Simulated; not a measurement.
One composition, many first guesses: O2Zr. Multiplicity 1 throughout.

The numbers are results of PBE/def2-TZVP with def2 ECPs, restricted, not measurements.

|  | start | first stationary point | final structure | point group | ΔE (kcal/mol) |
|---|---|---|---|---|---|
| A | planar ring, atoms in the order O-Zr-O | minimum | network as at the start; a bent chain O–Zr–O | C2v | 0.0 |
| B | linear chain, atoms in the order O-Zr-O | saddle of order 2 (D∞h; mode on O; against the end: O–Zr 1.87 against 1.78 Å; sorted bond angles differing by up to 73°) | network as at the start; a bent chain O–Zr–O | C2v | 0.0 |
| C | linear chain, atoms in the order O-O-Zr | minimum | a linear chain O–O–Zr | C∞v | 138.2 |
| D | planar ring, atoms in the order O-Zr-O | minimum | network as at the start; a bent chain O–Zr–O | C2v | 0.0 |
| E | zigzag chain, atoms in the order Zr-O-O | minimum | planar, 3 bonds (2 O with 2 neighbours, 1 Zr with 2 neighbours) | C2v | 98.8 |

A symmetric start tends to keep its symmetry and may stop on a saddle point; such points were followed down their imaginary modes. ΔE is the electronic energy of the final structure above the lowest one found. Bonds are judged by distance (1.2 times the sum of covalent radii, 1.32 for bridging hydrogen, 1.5 where pieces are held stiffly; atoms across a flat four-ring of two O, N, S or halogen bridges, and doubly bridged s-block atoms, are not joined). A few starts can't show that the lowest structure is among them.
Spin–orbit coupling is left out, which matters for heavy atoms. The multiplicity was held at 1; other spin states were not compared, and one may lie lower.
